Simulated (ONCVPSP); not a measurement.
# Pseudopotentials across the periodic table

Generated with ld1.x 7.5 (TM, RRKJ, ultrasoft, PAW), atompaw 4.2 or ONCVPSP 4.0.1. The cutoff is in Ry: for ld1.x and atompaw files where the sum of valence levels is converged to 10 mRy in a Bessel basis, for ONCV files where the hardest occupied wave has 1 mHa per electron of residual kinetic energy. The error is the largest all-electron minus pseudo excitation energy over each file’s own four to seven test configurations (ionisations up to +4, promotions, holes and added fractions of an electron), all of which were solved. The labels leave out finer settings (local radius, basis sizes, second energies), which also bear on the numbers. Spin-polarised tests are not counted. The rows are a selection from randomly drawn settings: files with unsolved tests, undetermined cutoffs or missed reference levels are left out.

A true bound ghost makes a file unfit for plane-wave use even where its test errors are small: the radial tests pick states by their node count and pass the ghost by.

```csv
element,potential,cutoff (Ry),largest error (meV),bound ghosts
Be,"ONCV, PBEsol, scalar-relativistic, rc 2.25/2.40 (sp), local smoothed, core correction yes, reference 2s1.5, qcut 2.4/2.7, projectors 2/1",16,-73,none
Fe,"ONCV, PBE, scalar-relativistic, rc 1.30/1.25/1.40 (spd), local smoothed, core correction yes, reference 3s2 3p6 3d6 4s1 4p1, qcut 9.1/13.6/13.2, projectors 2/2/2",116,+0.5,none
Pd,"ONCV, PBE, scalar-relativistic, rc 1.35/1.35/1.40 (spd), local s, core correction yes, reference 4s2 4p6 4d8, qcut 6.8/10.1/7.5, projectors 0/2/2",82,-6.5,none
Cd,"ONCV, LDA (Perdew-Wang 92), non-relativistic, rc 1.25/1.55/1.65 (spd), local smoothed, core correction yes, reference 4s2 4p6 4d10 5s1.75 5p0.25, qcut 7.4/8/10.5, projectors 2/2/2",69,-1.4,none
Ta,"ONCV, Wu-Cohen, scalar-relativistic, rc 1.65/1.45/2.60 (spd), local smoothed, core correction yes, reference 5s2 5p6 5d3 6s0.5, qcut 8.7/6.4/5.9, projectors 2/2/1",50,+12,none
Hg,"ONCV, PBE, scalar-relativistic, rc 1.40/1.55/1.35 (spd), local smoothed, core correction no, reference 5s2 5p6 5d10 6s2, qcut 10.2/9.1/6.4, projectors 2/2/2",71,-19,none
At,"ONCV, LDA (Perdew-Zunger), fully relativistic, rc 1.65/1.75/1.10 (spd), local smoothed, core correction no, reference 5d10 6s2 6p3.5, qcut 3.1/4/8.1, projectors 2/2/2",113,-204,"s, p3/2, p1/2"
Ra,"ONCV, LDA (Perdew-Zunger), scalar-relativistic, rc 2.85/2.85/2.30 (spd), local smoothed, core correction no, reference 6s2 6p6 7s1.5, qcut 3.6/3.7/4.3, projectors 2/2/2",10,+6.7,none
Cm,"ONCV, PBEsol, scalar-relativistic, rc 2.35/1.85/2.45/1.00 (spdf), local smoothed, core correction yes, reference 5f7 6s2 6p6 6d1 7s1, qcut 6.4/4.6/4.6/11.1, projectors 2/2/2/2",299,-20,"s, p, d"
```

**Question.** Fill in the row for Cu: ONCV, PBEsol, scalar-relativistic, rc 1.35/1.05/1.05 (spd), local d, core correction yes, reference 3s2 3p6 3d9 4s2, qcut 9.5/13.7/18.1, projectors 2/1/0.

**Answer.** cutoff 207 Ry, largest error -27 meV, bound ghosts: none.

Time and hardware: 10 timed runs behind this took 1.8 to 8.2 s of wall time each (median 4.1 s), on one thread (processor not recorded).
